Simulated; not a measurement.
Reactions of `CC(C)(C)[CH2][Ga]([F])[F]`.

Isolated molecules relaxed with PBE0-D4/def2-TZVP; ΔE leaves out vibrations. CCSD(T)/CBS adds triple-zeta CCSD(T) − MP2 to the extrapolated MP2 energy (def2 sets, frozen cores). This one scheme is used for every species, atoms too. For atomizations the MP2-based limit and the directly extrapolated one differ by several kJ/mol either way, and by 10 to 25 for some Ge, Se and Sn compounds, so smaller differences from it don't rank the levels. DFT in def2-TZVPP. Open shells (•) are unrestricted, without spin–orbit coupling. Spin–orbit coupling would lower the free atoms: a little for C, F; clearly for Ga. For Ga, Se outer-core shells are correlated without core-valence functions, so the limit isn't a true one: a few kJ/mol of doubt a bond, and 10 to 20 or more in all where bonds break to atoms. Scalar relativity is left out up to krypton. One conformer a species, not always the lowest.

| reaction | MP2/CBS(def2) (kJ/mol) | B2PLYP (kJ/mol) | HF/CBS(def2) (kJ/mol) | CCSD(T)/CBS(def2) (kJ/mol) |
| --- | --- | --- | --- | --- |
| `CC(C)(C)[CH2][Ga]([F])[F]` + CH₃SH → `C[S][Ga]([F])[F]` + `CC(C)(C)C` | -74 | -82 | -97 | -73 |
| `CC(C)(C)[CH2][Ga]([F])[F]` + `N#C[SiH3]` → `N#[C][Ga]([F])[F]` + `CC(C)(C)C[SiH3]` | 43 | 38 | 25 | 41 |
| `CC(C)(C)[CH2][Ga]([F])[F]` → 5 C• + 2 F• + Ga• + 11 H• | 7604 | 7379 | 5600 | 7473 |
| `CC(C)(C)[CH2][Ga]([F])[F]` + `CCCC` → `CCCCCC(C)(C)C` + `[F][GaH][F]` | 54 | 54 | 45 | 52 |
| `CC(C)(C)[CH2][Ga]([F])[F]` + `C[SeH]` → `C[Se][Ga]([F])[F]` + `CC(C)(C)C` | -93 | -99 | -115 | -91 |
| `CC(C)(C)[CH2][Ga]([F])[F]` + H₂ → `[CH3][Ga]([F])[F]` + `CC(C)C` | -45 | -70 | -100 | -52 |
| `CC(C)(C)[CH2][Ga]([F])[F]` + CH₄ → `C[CH2][Ga]([F])[F]` + `CC(C)C` | 33 | 17 | 0 | 28 |
| `CC(C)(C)[CH2][Ga]([F])[F]` + CH₃NH₂ → `C[NH][Ga]([F])[F]` + `CC(C)(C)C` | -31 | -38 | -56 | -30 |
| `CC(C)(C)[CH2][Ga]([F])[F]` + CH₃OH → `C[O][Ga]([F])[F]` + `CC(C)(C)C` | -31 | -44 | -65 | -30 |
| `CC(C)(C)[CH2][Ga]([F])[F]` → `[CH3][Ga]([F])[F]` + isobutene | 107 | 71 | 41 | 96 |

Largest T1 diagnostic: 0.015, for `N#[C][Ga]([F])[F]`.

Wall-clock times of runs on species here (2 to 29 atoms): PBE0-D4/def2-TZVPP single point (22 runs), 0.05 to 15 s each on 2 to 4 threads, plus one NVIDIA H100 GPU for 4 of the runs; PBE0-D4/def2-TZVP vibrational analysis (18 runs), 0.15 s to 5.2 min each on 2 to 4 threads, plus one NVIDIA H100 GPU for one of the runs. They ran on various AMD EPYC, Arm Neoverse and Intel Xeon processors (where recorded). Some hosts and some GPUs were shared with other jobs. The program was a development build.
